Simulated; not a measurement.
Compare A (`C#C[Se]C`) with its isomer B (`C=C1C[Se]1`).

Gas-phase electronic energies from the program, PBE0-D4/def2-TZVP geometries. CBS: MP2 limit from def2 TZ/QZ plus the TZ coupled-cluster correction, frozen cores. Functionals use def2-TZVPP. B3LYP here is the variant with VWN-RPA as its local correlation; programs differ in this. For Se outer-core shells are correlated without core-valence functions, which leaves a few kJ/mol of doubt a bond. Scalar relativity is left out up to krypton.

Which is lower in electronic energy at CCSD(T)/CBS, and by how much? (Best estimate.)

Computed: B, by 11.9 kcal/mol.

Give E(B) − E(A) in kcal/mol with LDA (SPW92), r2SCAN-D4, B3LYP, CCSD(T)/def2-SVP, PBE0-D4, B3LYP-D4, ωB97M-V. (An estimate is asked.)

The program gave: LDA (SPW92) -21.1, r2SCAN-D4 -16.1, B3LYP -12.4, CCSD(T)/def2-SVP -12.9, PBE0-D4 -16.9, B3LYP-D4 -12.8, ωB97M-V -12.4. None reverses the order clearly.

Does the order hold for the free energy at 298.15 K (harmonic terms from PBE0-D4)? (Best estimate.)

The program gave: Yes: G(B) − G(A) = -9.6 kcal/mol.

Largest T1 diagnostic: 0.011.

At CCSD(T), def2-SVP lies −1.0 kcal/mol from the extrapolated value and def2-TZVPP +0.8 kcal/mol. Leaving LDA and LC-ωPBE aside and taking each functional with its dispersion term where it has one, the values, not all of them listed here, spread over 6.1 kcal/mol, from PBE-D4 to B2PLYP. LDA lies −4.0 kcal/mol from PBE without D4.

Wall times of runs on species here (8 atoms): PBE-D4/def2-TZVPP single point (2 runs), 2.9 to 3.6 s each; B3LYP-D4/def2-TZVPP single point (2 runs), 5.5 to 7 s each; wB97M-V/def2-TZVPP single point (2 runs), 14 to 17 s each; PBE0-D4/def2-TZVP vibrational analysis (2 runs), 2.3 to 2.6 min each. They ran on 2 threads of Arm Neoverse V1. The hosts were shared, so the times are rough. The program was a development build.
